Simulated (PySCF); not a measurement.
Molecule: SMILES CN1CCN(C)P1, C4H11N2P.

Bonds (- single, = double, # triple, : aromatic): C1-N2, N2-C3, C3-C4, C4-N5, N5-C6, N5-P7, P7-N2. C1 carries H8, H9, H10; C3 carries H11, H12; C4 carries H13, H14; C6 carries H15, H16, H17; P7 carries H18.

Frames of a GFN2-xTB Langevin trajectory at 200 K; GIAO PBE0/pcSseg-1 shieldings in PySCF 2.14.0 with density-fitted response routines, gas phase, non-relativistic; equivalent atoms averaged within each frame.

δ = σ(ref) − σ, references computed at the same level: ¹³C (186.93 ppm) and ¹H (31.72 ppm) against TMS; NH3 for ¹⁵N (267.73 ppm); ³¹P (318.38 ppm) vs H3PO4. The references are static minima.

**Question.** How do the shifts (ppm) fluctuate along the trajectory?

**Answer.** 
```csv
time (fs),C3/C4,C1/C6,N2/N5,P7,H18,H11/H12/H13/H14,H8/H9/H10/H15/H16/H17
optimised geometry,62.0,39.9,40.4,79.0,6.05,2.88,2.62
250,60.9,42.6,56.5,93.2,6.13,2.96,2.65
425,63.6,41.6,45.1,100.5,6.75,3.14,2.88
625,64.1,42.5,44.2,82.1,5.28,3.07,2.74
800,61.4,41.4,37.2,98.5,6.86,3.35,2.95
1000,55.4,42.2,48.5,97.7,7.09,2.78,2.74
mean of frames,61.1,42.1,46.3,94.4,6.42,3.06,2.79
standard deviation,3.5,0.5,7.0,7.4,0.73,0.21,0.12
```

5 frames give an uncertainty of the mean of about the standard deviation over 2.2 at best, since frames this close in time may not be independent; classical motion lacks zero-point vibration, and the reference would need the same averaging.

Time and hardware: 6 timed runs behind this (PBE0/pcSseg-1 NMR shielding; inputs of 18 atoms) needed 21 to 27 s of wall time each (median 22 s), on one thread of Arm Neoverse V1 or Intel Xeon Platinum 8581C. The hosts were shared with other jobs.
